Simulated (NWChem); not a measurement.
```
               SMILES  formula  geometry optimised at
-  ------------------  -------  ---------------------
A  [CH3][Ga]([OH])[F]  CH4FGaO          PBE0/def2-SVP
B  [CH3][In]([OH])[F]  CH4FInO          PBE0/def2-SVP
C       [OH][AlH][O]C  CH5AlO2          PBE0/def2-SVP
D              CB(O)F   CH4BFO          PBE0/def2-SVP
```

Problem. Rank by static isotropic polarisability, lowest first, as NWChem gives it at CAM-B3LYP/def2-SVPD; def2 core potentials past Kr. Flexible species stand in one conformer each, which need not be the lowest.

Solution. D (31.9 bohr³), A (42.6 bohr³), C (46.4 bohr³), B (50.4 bohr³)
